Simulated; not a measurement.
PBE against B3LYP (VWN5) for H5O6Si2, multiplicity 2. Each level is taken at its own relaxed geometries (where no basis is named, def2-SVP; DFT functionals carry a dispersion term only where D3 is named).

The structure compared is the lowest at B3LYP (VWN5) among those that both levels reach and that pass the checks made (modes over 15 cm⁻¹, clear bonding, no singlet with degenerate open orbitals and, where defined, T1 under 0.022 for singlets or 0.03 for open shells and <S²> within 0.1 of the pure value). Its geometry at B3LYP (VWN5):

```xyz
13

O      0.4693    -1.3762     2.7581
Si     0.2003    -1.5923     1.1263
O      1.6355    -1.6950     0.2927
O     -0.5945    -0.1978     0.6351
Si    -0.5731     0.7739    -0.6900
O     -0.4681     2.3506    -0.2136
O     -1.8838     0.6509    -1.6786
O      0.7310     0.2327    -1.5791
H      0.7691    -2.1589     3.2377
H      1.6139    -1.2099    -0.5540
H     -0.0267     2.5102     0.6297
H     -2.6404     1.2077    -1.4595
H      0.7675     0.5040    -2.5048
```
Charge 0, spin multiplicity 2.

| quantity | PBE | B3LYP (VWN5) | PBE − B3LYP (VWN5) |
|---|---|---|---|
| O[Si](O)O[Si](O)(O)O (C1) above O[Si](O)O[Si](O)(O)O (C1) [sorted bond angles differing by up to 12°; O–Si–O–Si torsions 56/58/60/64/173° against 9/23/107/132/142°] (kcal/mol) | -0.5 | 0.1 | -0.7 |
| O[Si](O)O[Si](O)(O)O (C1) above O[Si](O)O[Si](O)(O)O (C1) [another conformation, O–Si–O–Si torsions 3/18/106/112/137° against 9/23/107/132/142°] (kcal/mol) | 0.5 | 0.4 | +0.2 |
| mean O–H bond (Å) | 0.976 | 0.967 | +0.009 |
| mean O–Si bond (Å) | 1.673 | 1.660 | +0.014 |
| highest mode (cm⁻¹) | 3772 | 3878 | -106 |
| harmonic zero-point energy (kcal/mol) | 47.08 | 48.42 | -1.34 |

Rows whose sign PBE reverses: O[Si](O)O[Si](O)(O)O (C1) above O[Si](O)O[Si](O)(O)O (C1) [sorted bond angles differing by up to 12°; O–Si–O–Si torsions 56/58/60/64/173° against 9/23/107/132/142°].

Energy differences are electronic, without zero-point terms. The ab initio and DFT runs are unrestricted. B3LYP (VWN5) started from a stationary point reached with GFN2-xTB; PBE started from a stationary point reached with GFN2-xTB. Only some starts were tried; other isomers or loose complexes may lie lower. Modes are matched by rank, not by symmetry. 

B3LYP (VWN5) is itself an approximate functional, so these are differences between two approximations. Differences are taken before rounding.
Like structures have the same bonds, angles within 12° and torsions within 30°; open shells and d-metal species must also agree within 0.045 Å and 12 % in the top mode, and such a diatomic may not be both longer by over 0.015 Å and stiffer by over 3 % at one level, to screen out the grossest mismatches of electronic state.
Bonds are judged by distance (1.2 times the sum of covalent radii, 1.32 for bridging hydrogen, 1.5 where pieces are held stiffly; atoms across a flat four-ring of two O, N, S or halogen bridges, and doubly bridged s-block atoms, are not joined).
